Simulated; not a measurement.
C$_{2}$H$_{6}$O$_{2}$, charge +1, quartet, at the geometry of the source list (a state made from the parent by changing its charge; the spin is typed, not shown lowest); R2SCAN/6-31G.

The input:
Input:
```yaml
crystal:
  periodic: [false, false, false]
  atoms:
    - {symbol: O, position_ang: [1.30260000, -0.68770000, 0.16370000]}
    - {symbol: C, position_ang: [0.54770000, 0.48680000, -0.07300000]}
    - {symbol: C, position_ang: [-0.89320000, 0.05090000, -0.34010000]}
    - {symbol: O, position_ang: [-1.44480000, -0.61330000, 0.76470000]}
    - {symbol: H, position_ang: [2.21430000, -0.44810000, 0.34940000]}
    - {symbol: H, position_ang: [0.57520000, 1.14410000, 0.80610000]}
    - {symbol: H, position_ang: [0.93500000, 1.03380000, -0.94260000]}
    - {symbol: H, position_ang: [-1.51960000, 0.92540000, -0.52550000]}
    - {symbol: H, position_ang: [-0.90580000, -0.59780000, -1.22740000]}
    - {symbol: H, position_ang: [-0.81140000, -1.29420000, 1.02450000]}
basis:
  gaussian:
    orbitals: 6-31G
hamiltonian:
  xc: r2scan
total_charge: 1
magnetization: {spin_polarized: false, initial_magnetization: 3}
```

Output, abridged:

```
Functional definition: r2SCAN
596 factors; integrals over basis functions are off by at most 2.6e-4 eV
mean field evaluation 1: about -6231.2894 eV, gradient 6.6e1 eV
mean field evaluation 2: about -6231.2636 eV, gradient 6.6e1 eV
mean field evaluation 4: about -6236.2772 eV, gradient 3.8e1 eV
mean field evaluation 8: about -6242.1262 eV, gradient 3.0e0 eV
mean field evaluation 16: about -6242.1413 eV, gradient 8.2e-3 eV
mean field evaluation 32: about -6229.9617 eV, gradient 5.7e1 eV
mean field -6242.14134164 eV, -229.3944632300 hartree, gradient 2.8e-5 eV, S^2 3.750000; 2 other end points of the search recorded, 0 dependent functions left out
reference -6242.14134871 eV, -229.3944634898 hartree; 18, 15 occupied and 30, 33 virtual orbitals, 596 factors
Total energy: -6242.14134871 eV, -229.3944634898 hartree
```
